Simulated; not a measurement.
Reactions of C$_{2}$H$_{8}$MgOSi, SMILES `C[CH2][Mg][O][SiH3]`.

Calculated with an electronic-structure code (gas phase, PBE0-D4/def2-TZVP geometries, no zero-point term in ΔE). CCSD(T)/CBS adds triple-zeta CCSD(T) − MP2 to the extrapolated MP2 energy (def2 sets, frozen cores). This one scheme is used for every species. For Br, Ga, Mg outer-core shells are correlated without core-valence functions, which leaves a few kJ/mol of doubt a bond. Scalar relativity is left out up to krypton. One conformer a species, not always the lowest.

| reaction | CCSD(T)/CBS(def2) (eV) |
| --- | --- |
| `C[CH2][Mg][O][SiH3]` + `OC(O)F` → `OC(F)O[SiH3]` + `C[CH2][Mg][OH]` | ? |
| `C[CH2][Mg][O][SiH3]` + `CC#CS` → `CC#CS[SiH3]` + `C[CH2][Mg][OH]` | 0.68 |
| `C[CH2][Mg][O][SiH3]` + CH₃SH → `C[S][Mg][O][SiH3]` + `CC` | -1.46 |
| `C[CH2][Mg][O][SiH3]` + H₂S → `[SiH3][O][Mg][SH]` + `CC` | -1.65 |
| `C[CH2][Mg][O][SiH3]` → `[MgH][O][SiH3]` + `C=C` | 1.23 |
| `C[CH2][Mg][O][SiH3]` + `CC` → `C[CH2][Mg][CH2]C` + `O[SiH3]` | 2.10 |
| `C[CH2][Mg][O][SiH3]` + `N[SiH](O)O` → `O[SiH](O)N[SiH3]` + `C[CH2][Mg][OH]` | 0.70 |
| `C[CH2][Mg][O][SiH3]` + `[OH][GaH][F]` → `[F][GaH][O][SiH3]` + `C[CH2][Mg][OH]` | ? |
| `C[CH2][Mg][O][SiH3]` + HBr → `C[CH2][Mg][Br]` + `O[SiH3]` | -0.52 |
| `C[CH2][Mg][O][SiH3]` + HCl → `C[CH2][Mg][Cl]` + `O[SiH3]` | ? |

Question: Fill in the missing values. (Best estimate.)

Answer: the program gave: `C[CH2][Mg][O][SiH3]` + `OC(O)F` → `OC(F)O[SiH3]` + `C[CH2][Mg][OH]`: +0.38 eV; `C[CH2][Mg][O][SiH3]` + `[OH][GaH][F]` → `[F][GaH][O][SiH3]` + `C[CH2][Mg][OH]`: +0.22 eV; `C[CH2][Mg][O][SiH3]` + HCl → `C[CH2][Mg][Cl]` + `O[SiH3]`: -0.42 eV.

Largest T1 diagnostic: 0.015, for `[OH][GaH][F]`.

Wall-clock times of runs on species here (2 to 15 atoms): PBE0-D4/def2-TZVP relaxation (23 runs), 0.6 to 43 s each on 2 to 4 threads, plus one NVIDIA H100 GPU for 3 of the runs; PBE0-D4/def2-TZVP vibrational analysis (21 runs), 1.5 s to 3.1 min each on 2 to 4 threads, plus one NVIDIA H100 GPU for 3 of the runs. They ran on various AMD EPYC, Arm Neoverse and Intel Xeon processors (where recorded). Some hosts and some GPUs were shared with other jobs. The program was a development build.
